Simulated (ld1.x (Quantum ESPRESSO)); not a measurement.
## astatine: what ld1.x (Quantum ESPRESSO) 7.5 does with a changed input

Command:

```bash
ld1.x < At.in > At.out
```

Input:

```
&input
   title='At', zed=85., rel=1, dft='PZ', iswitch=3,
   config='[Xe] 4f14 5d10 6s2 6p5 6d-2',
   nld=3, rlderiv=2.50, eminld=-3.0, emaxld=5.0, deld=0.02
 /
 &inputp
   pseudotype=1, tm=.true., lloc=2,
   nlcc=.false., new_core_ps=.true.,
   file_pseudopw='At.pp', file_wfcaegen='ae.wfc', file_wfcncgen='nc.wfc'
 /
3
6S  1  0   2.00   0.00  1.55  1.55  0.0
6P  2  1   5.00   0.00  2.10  2.10  0.0
6D  3  2  -2.00   0.30  2.30  2.30  0.0
 &test
   configts(1)='6s2 6p5'
 /
```

This is an input that runs to its end, with one change: new_core_ps set without nlcc.

Problem. How does the run end?

Solution. The program runs through. The occupied levels of the test differ from the all-electron ones by at most 0.00000 Ry (unchanged input: 0.00000 Ry).

```
      Generating local pot.: lloc=2, matching radius rcloc =   2.3000

      Wfc   6S  rcut= 1.541  Using Troullier-Martins method

      Wfc   6P  rcut= 2.080  Using Troullier-Martins method

     ------------------- End of pseudopotential generation -------------------

     Computing logarithmic derivative in   2.49333
     Computing logarithmic derivative in   2.49333
     Computing the partial wave expansion
     R is outside the sphere for l=    0 j= 0.00
     R is outside the sphere for l=    1 j= 0.00
       no projector for channel:   2

     ---------------------- Testing the pseudopotential ----------------------

     At
     scalar relativistic calculation

     atomic number is 85.00   valence charge is  7.00
     dft =PZ   lsd =0 sic =0 latt =0  beta=0.20 tr2=1.0E-14
     mesh =1285 r(mesh) = 100.21809 xmin = -7.00 dx = 0.01250

     n l     nl             e AE (Ry)        e PS (Ry)    De AE-PS (Ry)
     1 0     6S   1( 2.00)       -1.44522       -1.44522        0.00000
     2 1     6P   1( 5.00)       -0.50378       -0.50378        0.00000

     eps = 2.2E-15  iter =  4

     Etot =  -45711.929594 Ry,  -22855.964797 Ha, -621942.486114 eV
     Etotps =   -22.311155 Ry,     -11.155577 Ha,    -303.558727 eV

     Ekin =       5.795227 Ry,       2.897613 Ha,      78.848079 eV
     Encl =     -37.712401 Ry,     -18.856200 Ha,    -513.103349 eV
     Ehrt =      18.146245 Ry,       9.073123 Ha,     246.892246 eV
     Ecxc =      -4.091200 Ry,      -2.045600 Ha,     -55.663618 eV
     Epseu=      -4.449026 Ry,      -2.224513 Ha,     -60.532085 eV

     ---------------------- End of pseudopotential test ----------------------
```

Cost: of two timed runs behind this, the shorter took 0.45 s of wall time and the longer 3.2 s, on one thread (processor not recorded).
